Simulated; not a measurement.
Reactions of CH₇BFGeN, SMILES `NB(F)[CH2][GeH3]`.

Computed with an electronic-structure code on PBE0-D4/def2-TZVP structures; ΔE is electronic, products minus reactants. CCSD(T)/CBS is the MP2 limit (def2-TZVPP, def2-QZVPP) plus CCSD(T) − MP2 in def2-TZVPP, frozen cores. This one scheme is used for every species. DFT in def2-TZVPP. def2 core potentials past Kr. For Ge, Te outer-core shells are correlated without core-valence functions, which leaves a few kJ/mol of doubt a bond. Scalar relativity is left out up to krypton. One conformer a species, not always the lowest.

| reaction | r2SCAN-D4 (kJ/mol) | B2PLYP (kJ/mol) | CCSD(T)/CBS(def2) (kJ/mol) |
| --- | --- | --- | --- |
| `NB(F)[CH2][GeH3]` + `[SH][GeH3]` → `[GeH3][S][GeH3]` + `CB(N)F` | -61 | -59 | -57 |
| `NB(F)[CH2][GeH3]` + H₂Te → `NB(F)[TeH]` + `[CH3][GeH3]` | -26 | -25 | -25 |
| `NB(F)[CH2][GeH3]` + HCl → `NB(F)Cl` + `[CH3][GeH3]` | -75 | -75 | -68 |
| `NB(F)[CH2][GeH3]` + `C=N` → `C=[N][GeH3]` + `CB(N)F` | -8 | -11 | -3 |
| `NB(F)[CH2][GeH3]` + `C=C(N)Cl` → `N/C(Cl)=[CH]/[GeH3]` + `CB(N)F` | -4 | -4 | -3 |
| `NB(F)[CH2][GeH3]` + `[SiH3]S` → `[SiH3]S[CH2][GeH3]` + `NBF` | 72 | 69 | 68 |
| `NB(F)[CH2][GeH3]` + `N[SiH2]S` → `N[SiH2][S][GeH3]` + `CB(N)F` | -64 | -61 | -59 |
| `NB(F)[CH2][GeH3]` + `F[SiH3]` → `F[SiH2][CH2][GeH3]` + `NBF` | -1 | -2 | -3 |
| `NB(F)[CH2][GeH3]` + H–F → `NB(F)F` + `[CH3][GeH3]` | -133 | -136 | -122 |
| `NB(F)[CH2][GeH3]` + `CBS` → `CB[S][GeH3]` + `CB(N)F` | -52 | -51 | -47 |

Largest T1 diagnostic: 0.013, for `CBS`.

Wall-clock times of runs on species here (2 to 12 atoms): PBE0-D4/def2-TZVPP single point (24 runs), 0.15 to 11 s each; PBE0-D4/def2-TZVP vibrational analysis (21 runs), 1.2 s to 6.4 min each. They ran on 2 to 4 threads of various AMD EPYC, Arm Neoverse and Intel Xeon processors (where recorded). Some hosts were shared with other jobs. The program was a development build.
